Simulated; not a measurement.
Results of a calculation; reference values are marked as such.
Trend from Li to Fr: ionisation energy by Delta-SCF between NIST ground configurations, and size. Level of theory: scalar-relativistic Kohn-Sham, r2SCAN, spin-unpolarised, spherical densities, finite nucleus; meta-GGA in the generalised Kohn-Sham scheme; Fermi nuclear charge, rms radius of each element as measured or else 0.836 A^(1/3) + 0.57 fm (a radial shooting solver on a logarithmic mesh with Libxc functionals).

| species | configuration | IE (eV) | NIST (eV) | kind | -e(HOMO) (eV) | outermost | <r> outermost (bohr) |
|---|---|---|---|---|---|---|---|
| Li | [He] 2s1 | 5.005 | 5.392 | exp. | 2.851 (2s) | 2s | 4.00 |
| K | [Ar] 4s1 | 3.981 | 4.341 | exp. | 2.290 (4s) | 4s | 5.20 |
| Rb | [Kr] 5s1 | 3.811 | 4.177 | exp. | 2.198 (5s) | 5s | 5.47 |
| Cs | [Xe] 6s1 | 3.523 | 3.894 | exp. | 2.047 (6s) | 6s | 5.96 |
| Fr | [Rn] 7s1 | 3.670 | 4.073 | exp. | 2.119 (7s) | 7s | 5.76 |

Reference values: NIST Atomic Spectra Database (exp. = measured, semi-emp. = semi-empirical, theory = theoretical value adopted there). Spin polarisation and multiplet splitting are left out, so open shells lie too high by an amount that depends on their filling.

Beside tabulated values, note that spin-unpolarised runs miss the spin-polarisation part of the exchange energy of open shells, and scalar-relativistic runs lack spin-orbit coupling.

Time and hardware: 10 timed runs behind this took 0.03 to 0.17 s of wall time each (median 0.11 s), on one thread (processor not recorded).
